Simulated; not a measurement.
Fl11+, configuration [Hg] 5f14 6p5 6d4 (not the ground configuration). Calculated with a radial shooting solver on a logarithmic mesh with Libxc functionals: scalar-relativistic Kohn-Sham, LDA (Slater exchange, Perdew-Wang correlation), spin-polarised, spherical densities, finite nucleus; open shells are filled with parallel spins first (spin-orbit coupling, left out, can overturn this in heavy ions); Fermi nuclear charge, rms radius 6.1 fm (estimated from 0.836 A^(1/3) + 0.57 fm).

Normalised radial functions P(r) = r R(r), r in bohr:

```
   r/bohr * 6s up, o 6s down, + 5f down (the largest magnitude, 1.38, reaches the edge; | marks zero, & curves that meet)
 0.001208                             +   &
 0.001406                             +   &
 0.001624                             +   &
 0.001875                             +   &
 0.002165                             +   &
 0.002501                             +   &
 0.002888                             +   &
 0.003336                             +   &
 0.003852                             +   &
 0.004449                             +   &
 0.005138                             +  &
 0.005934                             +  &
 0.006853                             + &
 0.007914                             +&
  0.00914                             &
  0.01056                            &+
  0.01219                           & +
  0.01419                          &  +
  0.01639                         &   +
  0.01893                        &    +
  0.02186                       &     +
  0.02525                       &     +
  0.02916                        &    +
  0.03367                         &   |+
  0.03889                           & |+
  0.04491                             |&+
  0.05186                             |  +&
   0.0599                             |   + &
  0.06917                             |    +  &
  0.07989                             |      +&
  0.09226                             |     &  +
   0.1066                             | &        +
   0.1231                          &  |             +
   0.1433                     &       |              +
   0.1654                  &          |               +
   0.1911                   &         |              +
   0.2207                        &    |           +
   0.2548                             | &   +
   0.2943                            +|         &
   0.3399                     +       |              &
   0.3925             +               |             &
   0.4533       +                     |       &
   0.5236   +                      &  |
   0.6046  +            &             |
   0.6983    + o*                     |
   0.8064   &    +                    |
   0.9314    &        +               |
    1.076         &        +          |
    1.242               *o     +      |
    1.446                     &   +   |
     1.67                         & + |
    1.929                           &+|
    2.228                            *&
    2.572                             &
    2.971                             &
    3.431                             &
    3.963                             &
```

6s up: eigenvalue -330.81 eV, 5 radial nodes at r = 0.00967, 0.0430, 0.113, 0.245, 0.506 bohr, <r> = 0.869 bohr, 90 % of the charge inside 1.21 bohr. 6s down: eigenvalue -328.13 eV, 5 radial nodes at r = 0.00967, 0.0430, 0.113, 0.245, 0.506 bohr, <r> = 0.864 bohr, 90 % of the charge inside 1.21 bohr. 5f down: eigenvalue -267.46 eV, 1 radial node at r = 0.291 bohr, <r> = 0.660 bohr, 90 % of the charge inside 0.983 bohr.

Run time: the calculation behind this took 0.4 s of wall time on one thread (processor not recorded).
